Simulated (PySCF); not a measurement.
A PySCF script (with the pyscf-properties extension) for the NMR shieldings of `Cl/C(=C(/C=C)C)S[SiH3]`, C5H9ClSSi, on a GFN2-xTB geometry:

```python
import basis_set_exchange as bse
import numpy as np
from pyscf import gto, dft
from pyscf.prop import nmr

atoms = """
C    -2.412893    1.595574    1.005811
C    -1.169665    1.140377    0.877445
C    -0.773000   -0.014888    0.094065
C    -1.838371   -0.751806   -0.663490
C     0.520312   -0.387132    0.065146
Cl    1.047107   -1.757762   -0.861734
S     1.798973    0.436398    0.950617
Si    3.592327   -0.566951    0.258551
H    -2.623914    2.463545    1.605793
H    -3.259458    1.132233    0.529897
H    -0.363791    1.650637    1.385695
H    -2.333693   -0.072057   -1.355170
H    -1.430383   -1.583988   -1.228094
H    -2.583880   -1.135190    0.031677
H     4.593589    0.215690    0.966862
H     3.675482   -0.401492   -1.184627
H     3.554259   -1.951158    0.704926
"""
names = dict.fromkeys(["C", "Cl", "S", "Si", "H"], "pcSseg-1")
basis = {el: gto.basis.parse(bse.get_basis(n, elements=[el], fmt="nwchem")) for el, n in names.items()}
mol = gto.M(atom=atoms, basis=basis, charge=0, verbose=0)
mf = dft.RKS(mol, xc="PBE0")
mf.grids.level = 2
mf.grids.alignment = dft.numint.BLKSIZE   # the property module wants whole blocks of grid points
mf.conv_tol = 1e-9
mf.kernel()

calc = nmr.RKS(mf)   # GIAO
C = mf.mo_coeff
Co = C[:, mf.mo_occ > 0]
resp = mf.gen_response(singlet=True, hermi=2)
def vind(x):   # induced exchange potential for any number of trial vectors
    d = np.einsum("pi,xij,qj->xpq", C, 2 * x.reshape(-1, C.shape[1], Co.shape[1]), Co, optimize=True)
    return np.einsum("xpq,pi,qj->xij", resp(d - d.transpose(0, 2, 1)), C, Co, optimize=True).ravel()
mo1, _ = nmr.rhf.solve_mo1(calc, with_cphf=vind)
sigma = calc.kernel(mo1)
for i, s in enumerate(sigma):   # ppm
    print("%2d %-2s %9.2f" % (i, mol.atom_pure_symbol(i), np.trace(s) / 3))
```

Q: Give the expected output.

A: 
```
 0 C      67.20
 1 C      47.00
 2 C      49.69
 3 C     168.96
 4 C      48.18
 5 Cl    648.02
 6 S     533.61
 7 Si    413.45
 8 H      26.25
 9 H      26.31
10 H      24.40
11 H      29.91
12 H      28.95
13 H      29.88
14 H      27.33
15 H      26.66
16 H      26.69
```

These numbers come from an equivalent density-fitted implementation of the same equations, which agrees with the script to about 0.01 ppm for H and up to a few tenths of a ppm for heavy atoms, so last digits may differ.

Q: Turn these shieldings into chemical shifts. Chemical shifts δ = σref − σ; TMS for $^{13}$C (σref 186.93) and $^{29}$Si (σref 349.16) and $^{1}$H (σref 31.72); $^{35}$Cl (σref 949.78) vs HCl; CS2 for $^{33}$S (σref 503.73), all at this level.

A: Averaging equivalent atoms: C 1: 139.9; C 4: 138.7; C 2: 137.2; C 0: 119.7; C 3: 18.0; Cl 5: 302; S 6: -30; Si 7: -64.3; H 10: 7.32; H 8: 5.47; H 9: 5.41; H 14/15/16: 4.83; H 11/12/13: 2.14 ppm. 

Size and cost of the density-fitted run: 202 basis functions, 67 s wall time on 1 thread of an Arm Neoverse N1, shared host; peak memory 0.91 GiB.
